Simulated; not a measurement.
Reaction (substitution at a C–Ge bond): `[CH3][GeH]([CH3])[Br]` + `[OH][Au]` → `C[O][Au]` + `[CH3][GeH2][Br]`

Gas-phase electronic energies from the program, PBE0-D4/def2-TZVP geometries. CCSD(T)/CBS is the MP2 limit (def2-TZVPP, def2-QZVPP) plus CCSD(T) − MP2 in def2-TZVPP, frozen cores. DFT in def2-TZVPP. B3LYP here is the variant with VWN-RPA as its local correlation; programs differ in this. Elements past krypton have def2 core potentials. For Au, Br, Ge outer-core shells are correlated without core-valence functions, which leaves a few kJ/mol of doubt a bond. Scalar relativity is left out up to krypton.

| level | ΔE (kcal/mol) | difference from CCSD(T)/CBS |
| --- | --- | --- |
| r2SCAN-D4 | 20.9 | -2.9 |
| B3LYP-D4 | 20.5 | -3.3 |
| PBE | 19.9 | -3.9 |
| r2SCAN | 20.7 | -3.1 |
| B3LYP | 19.9 | -3.9 |
| CCSD(T)/def2-TZVPP | 22.8 | -1.0 |
| HF/def2-QZVPP | 20.3 | -3.5 |
| MP2/def2-QZVPP | 26.1 | 2.3 |
| SCS-MP2/def2-QZVPP | 24.3 | 0.5 |
| HF/CBS(def2) | 20.3 | -3.5 |
| CCSD(T)/CBS | 23.8 | 0 |

Largest T1 diagnostic among the species: 0.033, so the coupled-cluster value is less sure than usual.

In def2-TZVPP, CCSD(T) changes the Hartree–Fock value by +2.4 kcal/mol (the triples alone add −0.1 kcal/mol) and MP2 changes it by +5.1 kcal/mol. From PBE to PBE0 (25 % exact exchange), in def2-TZVPP and without D4, ΔE moves by +1.7 kcal/mol.

CCSD(T)/CBS has its own doubt, a few kJ/mol and more with outer-core shells, so smaller differences from it don't rank the levels.

Wall times of runs on species here (3 to 11 atoms): PBE0-D4/def2-TZVPP single point (4 runs), 1.2 to 7 s each; PBE0-D4/def2-TZVP vibrational analysis (3 runs), 13 to 85 s each. They ran on 2 to 4 threads of AMD EPYC 7R13 or Arm Neoverse V2 (where recorded). Some hosts were shared, so the times are rough. The program was a development build.
